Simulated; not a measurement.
F$_{3}$S, charge -1, singlet, geometry from GFN2-xTB (a state made from the parent by changing its charge) (a gas-phase anion, which may not be bound at this level).

Here is a job for the program.
Input:
```yaml
crystal:
  periodic: [false, false, false]
  atoms:
    - {symbol: F, position_ang: [1.71325357, -0.67410845, 0.10089376]}
    - {symbol: S, position_ang: [0.19449596, 0.33154171, 0.05171025]}
    - {symbol: F, position_ang: [-1.41601136, 1.18079348, -0.02186657]}
    - {symbol: F, position_ang: [-0.64301281, -1.09609250, -0.17095651]}
basis:
  gaussian:
    orbitals: cc-pVDZ
total_charge: -1
magnetization: {spin_polarized: false}
correlation: {method: mp2}
```

Task: Give the total energy at the level MP2/cc-pVDZ.

Result: -696.5090 Eh

Task: What is the computed number of basis functions (MP2/cc-pVDZ)?

Result: 60

Task: What MP2 correlation energy does MP2/cc-pVDZ give?

Result: -0.7091 Eh

A gas-phase anion may not be bound at this level; its values then depend on the basis.
